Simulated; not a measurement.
H I, 1 electrons, occupied as 1s1 (the NIST ground configuration).

All-electron calculation, Dirac Kohn-Sham, AM05, spin-unpolarised, spherical densities, finite nucleus; Gaussian nuclear charge, rms radius 0.8783 fm. Program: a radial shooting solver on a logarithmic mesh with Libxc functionals.

Energy parts (eV):
total: -12.309
kinetic: 11.819
electron-nucleus: -25.336
Hartree: 7.787
exchange-correlation: -6.578

Orbitals (lengths in bohr, moments of r in powers of bohr):
1s1/2: occ. 1; eigenvalue (eV) -6.3294; <r> 1.655; <1/r> 0.9311; <r^4> 38.16

The highest occupied level is 1s1/2 at -6.329 eV. The density falls to 0.001 e/bohr^3 at r = 3.01 bohr.

Run time: the calculation behind this took 0.04 s of wall time on one thread (processor not recorded).
